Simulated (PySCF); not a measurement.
## Structure revision by computed shifts

A compound C7H10FNSi gives the data below (simulated from a calculation) and was assigned the structure `C/N=C\C#C[C@@]1([SiH3])C[C@H]1F`.

13C{1H} NMR (computed): δ 151.5 (CH), 125.1 (C), 124.6 (C), 34.0 (CH2), 28.8 (CH), 13.0 (CH2), 7.5 (CH2).

1H NMR (600 MHz, computed): δ 6.86 (m, 1H), 4.33 (m, 1H), 4.08 (m, 1H), 4.02 (m, 1H), 2.41 (m, 1H), 2.21 (m, 1H), 1.74 (m, 1H), 1.61 (m, 1H), 1.51 (m, 1H), 0.91 (m, 1H).

Non-relativistic Hamiltonian, in vacuum, one computed conformer. GFN2-xTB structure; shielding tensors at PBE0/pcSseg-1 (GIAO); PySCF 2.14.

δ = σ(ref) − σ, references computed at the same level: 1H (σref 31.72) and 13C (σref 186.93) vs TMS.

Question: Compare with the shifts computed for the proposed structure, pairing carbons in order of shift.

Answer: Mapped SMILES: `[CH3:1]/[N:2]=[CH:3]\[C:4]#[C:5][C@@:6]1([SiH3:7])[CH2:8][C@H:9]1[F:10]` (H(Xn): hydrogen on atom n).

```csv
atom,computed for proposal,given list,difference
C3,147.1,151.5,-4.4
C5,106.4,125.1,-18.7
C9,79.1,124.6,-45.5
C4,75.8,34.0,+41.8
C1,46.7,28.8,+17.9
C8,22.5,13.0,+9.5
C6,3.9,7.5,-3.6
```

The rms difference is 25.7 ppm and the largest -45.5 ppm at C9 (three-membered-ring carbon). The carbon types in order of shift don't match either: CH, C, CH, C, CH3, CH2, C for the proposal against CH, C, C, CH2, CH, CH2, CH2 in the data. The proposal doesn't fit.

Question: Which isomer fits?

Answer: SMILES N#C[C@@H]1CC[SiH2]C/C1=C/F.

- Carbon types of the structure: 2 × C, 2 × CH, 3 × CH2, leaving 2 H on heteroatoms.
- δC 151.5: alkene CH; an sp2 carbon of a C=C bond.
- δC 125.1: fully substituted alkene carbon; the olefinic region.
- δC 124.6: nitrile carbon; typical of a nitrile.
- δC 28.8: allylic sp3 CH; a saturated carbon with 3 carbon neighbours and no heteroatom attached.

Other isomers checked: C#C[Si@@](F)(C#CC)N(C)C (rms 31.7 ppm).

The data come from this structure; uniqueness wasn't tested.

Splittings by 19F in the carbon and heteronuclear signals aren't shown, as no couplings were computed. Shifts are as computed. Against solution values, carbons near 30 ppm lie about +3 ppm off and those near 130 ppm about +5 ppm. Of 1309 compounds with measured shifts, 239 miss one by over three times the rms of a fit or turn the order of signals round; such compounds aren't used in these exercises. Multiplicities follow the n + 1 count of equivalent neighbours, as no J values were calculated; m marks all less simple cases, F and P coupling included.

Cost: 3 timed runs behind this (PBE0/pcSseg-1 NMR shielding; inputs of 20 atoms) took 89 s to 2.1 min of wall time each, on one thread of Arm Neoverse N1. The hosts were shared, so the times are rough.
